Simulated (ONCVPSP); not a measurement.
## radium (Ra): one change to an ONCV potential, before and after

ONCVPSP 4.0.1 input, shortened (lines: element, Z, core and valence counts, functional; n l f; lmax; l rc ep ncon nbas qcut; lloc lpopt rc5 dvloc0; l nproj debl; icmod fcfact rcfact), PBE, fully relativistic:

```
  Ra 88.00   13    3        4      upf
    1    0    2.00
    2    0    2.00
    2    1    6.00
    3    0    2.00
    3    1    6.00
    3    2   10.00
    4    0    2.00
    4    1    6.00
    4    2   10.00
    4    3   14.00
    5    0    2.00
    5    1    6.00
    5    2   10.00
    6    0    2.00
    6    1    6.00
    7    0    1.75
    2
    0    2.75    0.00    4    7    5.30
    1    2.80    0.00    4    7    5.90
    2    2.45    0.38    4    7    3.40
    4    3    2.45    0.00
    0    2    3.30
    1    2    1.40
    2    2    0.80
    3    4.25    1.65
```

Open shells are filled in proportion to 2j + 1.

In the d channel the program set the typed energies aside and used 0.050, 0.850 Ha (j = l + 1/2; the other j can differ).

Change: scalar-relativistic.

Cutoffs: the cutoffs (Ha) at which the residual kinetic energy of the hardest occupied pseudo-wave falls to 1 and 0.1 mHa per electron; they do not see the model core or the augmentation charge, which bear on the density cutoff. Errors are all-electron minus pseudo energies relative to the spin-unpolarised reference configuration.

Question: How do hardness, ghosts and transferability respond?

Answer: The potential gets neither clearly harder nor softer (9.0 Ha and 11 Ha → 9.0 Ha and 11 Ha); of the 4 tests that both files solve, the error grows in 2 and shrinks in 0 by more than 15 % and 0.3 meV (median size 2.7 → 3.8 meV); neither file shows a bound ghost.

| quantity | base | changed |
| --- | --- | --- |
| cutoff, loose | 9.0 Ha | 9.0 Ha |
| cutoff, tight | 11 Ha | 11 Ha |
| loose cutoff by channel | s 8.1 Ha, p 9.0 Ha | s 8.1 Ha, p 9.0 Ha |
| bound ghosts | none | none |
| GHOST(+) flags under 300 eV | none | none |
| error for 6s2 6p6 7s2, meV [ΔE -0.95 eV] | -0.2 | 0.0 |
| error for 6s2 6p6 7s1, meV [ΔE 4.49 eV] | -3.8 | -4.6 |
| error for 6s2 6p6 7s0, meV [ΔE 14.62 → 14.64 eV] | -44 | -47 |
| error for 6s2 6p6 6d0.5 7s1.5, meV [ΔE 0.04 eV] | -1.6 | -2.9 |
| s: phases at 2.80 bohr within 0.05 rad from the reference energy up to (Ha; the scan ends near 5) | 2.5 | 2.5 |
| rms error of d²Exc/dni dnj with the model core, mHa | 0.87 | 3.12 |

Time and hardware: of two timed runs behind this, the shorter took 4.5 s of wall time and the longer 6.3 s, on one thread (processor not recorded).
